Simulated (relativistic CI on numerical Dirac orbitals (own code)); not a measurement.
Energy levels of Am⁸⁵⁺

These numbers are calculated, not measured: Dirac-Coulomb-Breit CI, KLI orbitals optimised for each configuration, QED by a radiative potential, unscaled Slater integrals (own radial code, finite nucleus).

CI space (outside the closed core 1s2): 2s2.2p6, 2s2.2p5.3s, 2s2.2p5.3p, 2s2.2p5.3d, 2s.2p6.3s, 2s.2p6.3p, 2s.2p6.3d, 2s2.2p5.4s, 2s2.2p5.4p, 2s2.2p5.4d, 2s2.2p5.4f, 2s2.2p4.3s2, 2s2.2p4.3s.3p, 2s2.2p5.5s, 2s2.2p4.3s.3d, 2s2.2p5.5p, 2s2.2p4.3p2, 2s2.2p5.5d, 2s2.2p5.5f, 2s2.2p5.5g, 2s2.2p4.3p.3d, 2s.2p6.4s, 2s.2p6.4p, 2s.2p5.3s2, 2s2.2p4.3d2, 2s.2p6.4d, 2s.2p6.4f, 2s.2p5.3s.3p, 2s.2p5.3s.3d, 2s.2p5.3p2, 2s.2p6.5s, 2s.2p5.3p.3d, 2s.2p6.5p, 2s.2p6.5d, 2s.2p6.5f, 2s.2p6.5g. Levels of other configurations are missing.

```
No.  Configuration  Term  J   E (eV)    %  Next component (%)  Landé g
  1        2s2.2p6    1S  0      0.0  100                             
  2     2s2.2p5.3s   3P°  2  13664.8  100                        1.447
  3     2s2.2p5.3s   1P°  1  13677.4   66              33 3P°    1.101
  4     2s2.2p5.3p    3P  1  13891.8   50               30 3S    1.442
  5     2s2.2p5.3p    3D  2  13891.8   50               33 1D    1.113
  6     2s2.2p5.3p    3D  3  15176.2  100                        1.291
  7     2s2.2p5.3p    1P  1  15177.5   56               37 3S    1.286
  8     2s2.2p5.3p    3P  2  15195.6   67               33 1D    1.291
  9     2s2.2p5.3p    1S  0  15278.3   65               35 3P         
 10     2s2.2p5.3d   3P°  0  15396.2  100                             
 11     2s2.2p5.3d   3F°  3  15405.4   54              40 1F°    1.024
 12     2s2.2p5.3d   3P°  1  15409.0   60              37 3D°    1.073
 13     2s2.2p5.3d   3D°  2  15419.6   54              19 1D°    1.029
 14     2s2.2p5.3d   3F°  4  15674.4  100                        1.213
 15     2s2.2p5.3d   1D°  2  15685.8   47              42 3P°    1.181
 16     2s2.2p5.3d   3D°  3  15699.1   71              27 1F°    1.205
 17     2s2.2p5.3d   1P°  1  15735.9   62              24 3P°    1.057
 18     2s2.2p5.3s   3P°  0  18251.8  100                             
 19     2s2.2p5.3s   3P°  1  18254.8   66              33 1P°    1.271
 20     2s2.2p5.3p    3D  1  18466.7   74               22 1P    0.604
 21     2s2.2p5.3p    3P  0  18544.9   65               35 1S         
 22      2s.2p6.3s    3S  1  18982.5  100                        1.938
 23      2s.2p6.3s    1S  0  19038.9  100                             
 24      2s.2p6.3p   3P°  1  19211.4   67              33 1P°    1.272
 25      2s.2p6.3p   3P°  0  19214.0  100                             
 26     2s2.2p5.3p    3D  2  19768.9   50               33 1D    1.125
 27     2s2.2p5.3p    3P  1  19770.3   50               29 3S    1.491
 28     2s2.2p5.4s   3P°  2  19845.1  100                        1.451
 29     2s2.2p5.4s   1P°  1  19849.6   67              33 3P°    1.096
 30     2s2.2p5.4p    3D  2  19937.5   50               33 1D    1.117
 31     2s2.2p5.4p    3P  1  19938.0   50               30 3S    1.437
 32     2s2.2p5.3d   3F°  2  19994.9   75              20 1D°    0.725
 33     2s2.2p5.3d   3D°  1  20022.0   50              34 1P°    0.825
 34     2s2.2p5.3d   3P°  2  20274.0   47              36 3D°    1.277
 35     2s2.2p5.3d   3F°  3  20277.3   44              33 1F°    1.077
 36     2s2.2p5.4p    3D  3  20464.6  100                        1.297
 37     2s2.2p5.4p    1P  1  20465.6   56               37 3S    1.291
 38     2s2.2p5.4p    3P  2  20472.0   67               33 1D    1.297
 39     2s2.2p5.4p    1S  0  20500.0   66               34 3P         
 40      2s.2p6.3p   3P°  2  20503.5   99                        1.459
 41      2s.2p6.3p   1P°  1  20512.0   66              33 3P°    1.154
 42     2s2.2p5.4d   3P°  0  20548.4  100                             
 43     2s2.2p5.4d   3F°  3  20551.5   53              40 1F°    1.030
 44     2s2.2p5.4d   3P°  1  20553.2   58              37 3D°    1.071
 45     2s2.2p5.4d   3D°  2  20556.7   54              19 1D°    1.034
```

Energies count from the lowest computed level; ° marks odd parity.

The mean weight of the leading LS term, summed over parents, in these 45 levels is 71 %, and that of the leading jj configuration (from the same eigenvectors) 100 %, so the LS labels are nominal.

At this charge energies of transitions that change n are usually good to better than 1 %, and those within a shell (Δn = 0) to a few per cent.

LS names give the leading component of a level, which can be under half, so a name can repeat, a term be missing and a line seem to break the LS rules.

Timing: the calculation behind this took 4.2 s of wall time on one thread (processor not recorded).
